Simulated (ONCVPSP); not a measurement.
**Building the ONCV potential for lead (PBE, scalar-relativistic).**

Pb, optimised norm-conserving Vanderbilt (ONCV), made with ONCVPSP 4.0.1 (PBE, scalar-relativistic). Core [Xe] 4f14, reference 5d10 6s2 6p1.5 (charge +0.5). Waves: 6s: rc 1.80 bohr, ncon 3, nbas 7, qcut 3.9 1/bohr, 3 projectors, debl 0.3 Ha; 6p: rc 2.10 bohr, ncon 3, nbas 6, qcut 4.1 1/bohr, 2 projectors, debl 3.3 Ha; 5d: rc 1.30 bohr, ncon 4, nbas 9, qcut 7.4 1/bohr, 2 projectors, debl 2.5 Ha. Local part: polynomial inside 1.25 bohr (lpopt 5, dvloc0 0 Ha). Core correction: none.

(1) Does the generator finish with these settings?

Answers

(1) No. ONCVPSP 4.0.1 stopped with "ERROR pspot: first pseudo wave function has node, program will stop": the optimised pseudo-wave of the first projector has a node, so the radial equation cannot be inverted for a potential. It happened in the s channel.

The ONCVPSP run behind this lasted 0.38 s of wall time on one thread (processor not recorded). The command was `oncvpsp.x < Pb.dat > Pb.out`.
